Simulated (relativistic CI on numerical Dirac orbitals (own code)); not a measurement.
**Forbidden lines of Mt⁵³⁺**

These numbers are calculated, not measured: Dirac-Coulomb-Breit CI, separate exchange-only KLI orbitals for each configuration, a model potential for QED, unscaled Slater integrals (own radial code, finite nucleus).

Configuration list (outside the closed core [Ar] 3d10): 4s2.4p6.4d10.4f10, 4s2.4p6.4d9.4f11, 4s2.4p6.4d8.4f12, 4s2.4p6.4d10.4f9.5s, 4s2.4p5.4d10.4f11, 4s2.4p6.4d10.4f8.5s2, 4s2.4p4.4d10.4f12, 4s.4p6.4d10.4f11, 4s2.4p5.4d9.4f12, 4p6.4d10.4f12, 4s.4p6.4d9.4f12. Levels of other configurations are missing.

| λ vac (Å) | Lower | Upper | Type | A (s⁻¹) | log gf |
| --- | --- | --- | --- | --- | --- |
| 279.55 | 4s2.4p6.4d10.4f10 5I_8 [1] | 4s2.4p6.4d10.4f10 3I_7 [19] | M1 | 3.66e+04 | -5.19 |
| 300.39 | 4s2.4p6.4d10.4f10 5I_8 [1] | 4s2.4p6.4d10.4f10 3L_9 [16] | M1 | 4.73e+04 | -4.91 |
| 302.92 | 4s2.4p6.4d10.4f10 3G_5 [2] | 4s2.4p6.4d10.4f10 3G_5 [24] | M1 | 8.62e+04 | -4.88 |
| 337.63 | 4s2.4p6.4d10.4f10 3H_6 [4] | 4s2.4p6.4d10.4f10 3H_6 [27] | M1 | 1.92e+05 | -4.37 |
| 343.27 | 4s2.4p6.4d10.4f10 5I_8 [1] | 4s2.4p6.4d10.4f10 5I_8 [10] | M1 | 3.61e+05 | -3.97 |
| 366.35 | 4s2.4p6.4d10.4f10 3F_4 [6] | 4s2.4p6.4d10.4f10 3H_4 [26] | M1 | 1.13e+05 | -4.69 |
| 368.86 | 4s2.4p6.4d10.4f10 3F_4 [6] | 4s2.4p6.4d10.4f10 5D_3 [25] | M1 | 2.15e+05 | -4.51 |
| 379.87 | 4s2.4p6.4d10.4f10 3G_5 [2] | 4s2.4p6.4d10.4f10 5G_6 [13] | M1 | 1.11e+05 | -4.51 |
| 380.29 | 4s2.4p6.4d10.4f10 3D_2 [3] | 4s2.4p6.4d10.4f10 5S_2 [17] | M1 | 3.13e+05 | -4.47 |
| 383.82 | 4s2.4p6.4d10.4f10 3D_2 [3] | 4s2.4p6.4d10.4f10 3D_1 [15] | M1 | 3.87e+05 | -4.59 |
| 384.12 | 4s2.4p6.4d10.4f10 3D_2 [3] | 4s2.4p6.4d10.4f10 5F_3 [14] | M1 | 1.99e+05 | -4.51 |
| 388.01 | 4s2.4p6.4d10.4f10 5I_8 [1] | 4s2.4p6.4d10.4f10 5I_7 [8] | M1 | 5.67e+05 | -3.72 |
| 389.31 | 4s2.4p6.4d10.4f10 3G_5 [2] | 4s2.4p6.4d10.4f10 3G_4 [12] | M1 | 4.57e+05 | -4.03 |
| 392.66 | 4s2.4p6.4d10.4f10 3G_5 [2] | 4s2.4p6.4d10.4f10 5F_5 [11] | M1 | 2.27e+05 | -4.24 |
| 405.76 | 4s2.4p6.4d10.4f10 3H_6 [4] | 4s2.4p6.4d10.4f10 5G_5 [18] | M1 | 2.46e+05 | -4.18 |
| 407.28 | 4s2.4p6.4d10.4f10 3F_4 [5] | 4s2.4p6.4d10.4f10 3F_3 [22] | M1 | 2.88e+05 | -4.30 |
| 420.66 | 4s2.4p6.4d10.4f10 3F_4 [6] | 4s2.4p6.4d10.4f10 5D_4 [21] | M1 | 2.07e+05 | -4.31 |
| 432.47 | 4s2.4p6.4d10.4f10 3F_4 [5] | 4s2.4p6.4d10.4f10 5G_5 [18] | M1 | 7.67e+04 | -4.63 |
| 461.41 | 4s2.4p6.4d10.4f10 3H_6 [4] | 4s2.4p6.4d10.4f10 5G_6 [13] | M1 | 6.43e+04 | -4.57 |
| 480.42 | 4s2.4p6.4d10.4f10 3H_6 [4] | 4s2.4p6.4d10.4f10 5F_5 [11] | M1 | 1.10e+05 | -4.38 |

Terms are leading LS components. Brackets give the number of a level in order of energy, since labels repeat. The list gives strong lines, with weight on those to low levels, among the lowest 200 of 2989 levels, so that lines to higher ones, which can be the strongest, are missing. Levels whose partners in the same complex of configurations lie outside the list can be far off, and so can their lines. Rates are taken at the computed energies, electric ones in the length gauge.

At this charge energies of transitions that change n are usually good to better than 1 %, and those within a shell (Δn = 0) to a few per cent.

Task: From the table, what is the radiative lifetime of 4s2.4p6.4d10.4f10 5G_6?

Result: The listed rates from this level add up to about 1.75e+05 s⁻¹, 97 % of its decay; with all channels τ = 5.55e-06 s.

LS names give the leading component of a level, which can be under half, so a name can repeat, a term be missing and a line seem to break the LS rules.

The run behind this took 2.1 s on one thread (processor not recorded).
